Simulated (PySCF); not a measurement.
All values below come from PBE-D3(BJ)/def2-TZVP // B3LYP-D3(BJ)/def2-TZVP (PySCF). All species are isolated molecules in the gas phase. 

Reference species (SMILES): `C(C#C)=O` (neutral, multiplicity 1).

```
Item            Result
-------------  -------
dipole moment   2.82 D
HOMO–LUMO gap  3.24 eV
```

Changed species: `C=C=C=O`.

Problem. Predict the effect on the dipole moment and HOMO–LUMO gap.

Solution. the dipole moment decreases by 0.50 D, to 2.32 D; the HOMO–LUMO gap falls by 1.31 eV, to 1.93 eV.
